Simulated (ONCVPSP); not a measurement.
# Which change was made? (Am, ONCV)

```json
{"Element": "Am (Z = 95)", "Generator": "ONCVPSP 4.0.1", "Type": "optimised norm-conserving Vanderbilt (ONCV)", "Functional": "LDA (Perdew-Zunger)", "Relativity": "fully relativistic", "Frozen core": "[Xe] 4f14 5d10 5f6", "Valence charge": "11", "Reference configuration": "6s2 6p6 6d1 7s0.5 (charge +1.5)", "Partial waves": "6s+7s: rc 2.20 bohr, ncon 4, nbas 7, qcut 4.5 1/bohr, 2 projectors; 6p: rc 2.90 bohr, ncon 4, nbas 7, qcut 4.7 1/bohr, 2 projectors, debl 1.4 Ha; 6d: rc 3.95 bohr, ncon 4, nbas 8, qcut 4.4 1/bohr, 2 projectors, debl 3.3 Ha", "Local potential": "polynomial inside 1.95 bohr (lpopt 5, dvloc0 3 Ha)", "Core correction": "Teter function, fcfact 1.75, rcfact 1.5"}
```

Open shells are filled in proportion to 2j + 1.

In the p channel the program set the typed energies aside and used -1.204, 0.050 Ha (j = l + 1/2; the other j can differ).

Cutoffs, loose and tight: the cutoffs (Ha) at which the residual kinetic energy of the hardest occupied pseudo-wave falls to 1 and 0.1 mHa per electron. They do not see the model core or the augmentation charge, which bear on the density cutoff. Test errors are all-electron minus pseudo excitation energies from the reference, over the configurations 6s2 6p6 6d1 7s2; 6s2 6p6 6d1 7s1; 6s2 6p6 6d1 7s0; 6s2 6p6 6d2 7s1; variants that change the core or the reference have their own tests.

The base gives: outcome: generated, projector energies reset by the program; cutoff, loose: 9.1 Ha; cutoff, tight: 19 Ha; bound ghosts: none; GHOST(+) flags above zero: none; largest test error (meV): -18.

(1) After one change the result is: outcome: generated; cutoff, loose: 28 Ha; cutoff, tight: 37 Ha; bound ghosts: none; GHOST(+) flags above zero: s; largest test error (meV): -20. Which change was it?
A. all radii but the core radius scaled by about 0.85 (s 1.86, p 2.46, d 3.36 bohr); local potential polynomial inside 1.66 bohr (lpopt 5, dvloc0 3 Ha)
B. d: rc 5.78
C. reference 6s2 6p6 6d1 7s2
D. s: qcut 2.9

Results:

(1) A. The others give: reference 6s2 6p6 6d1 7s2 → outcome: generated; cutoff, loose: 8.9 Ha; cutoff, tight: 19 Ha; bound ghosts: none; GHOST(+) flags above zero: none; largest test error (meV): -713 over the solved tests; 1 of 4 tests not solved or not reliable | d: rc 5.78 → outcome: generated, projector energies reset by the program; cutoff, loose: 9.1 Ha; cutoff, tight: 19 Ha; bound ghosts: none; GHOST(+) flags above zero: none; largest test error (meV): +18 | s: qcut 2.9 → outcome: generated, projector energies reset by the program; cutoff, loose: 21 Ha; cutoff, tight: 30 Ha; bound ghosts: none; GHOST(+) flags above zero: none; largest test error (meV): -18.

Run times: 5 timed runs behind this took 7.7 to 9.2 s of wall time each (median 8.2 s), on one thread (processor not recorded).
